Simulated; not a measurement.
Values are calculated unless marked as measured or tabulated.
Species: Pu+. Configuration: [Rn] 5f6 7s1 (the NIST ground configuration). Code: a radial shooting solver on a logarithmic mesh with Libxc functionals. Model: Dirac Kohn-Sham, revPBE, spin-unpolarised, spherical densities, finite nucleus; open shells fill j = l - 1/2 first; Fermi nuclear charge, rms radius 5.8948 fm.

Spin-orbit splittings of the eigenvalues, e(l+1/2) - e(l-1/2), with zeta = 2 splitting/(2l+1) and mean radii in bohr:

shell  occ.  splitting (eV)  zeta (eV)  <r> j=l-1/2  <r> j=l+1/2
2p        6            4261       2840      0.04413      0.05463
3p        6           987.2      658.1       0.1336       0.1525
3d       10           198.0      79.18       0.1313       0.1369
4p        6           260.2      173.4       0.3070       0.3439
4d       10           47.54      19.02       0.3398       0.3507
4f       14               ?          ?       0.3379       0.3433
5p        6           63.04      42.03       0.6644       0.7439
5d       10           9.366      3.746       0.8289       0.8571
5f        6           1.004     0.2867        1.401        1.462
6p        6           9.796      6.531        1.597        1.852

Estimate the 4f splitting.

Answer. 12.62 eV (zeta = 3.606 eV).

Time and hardware: the run behind this took 0.25 s of wall time on one thread (processor not recorded).
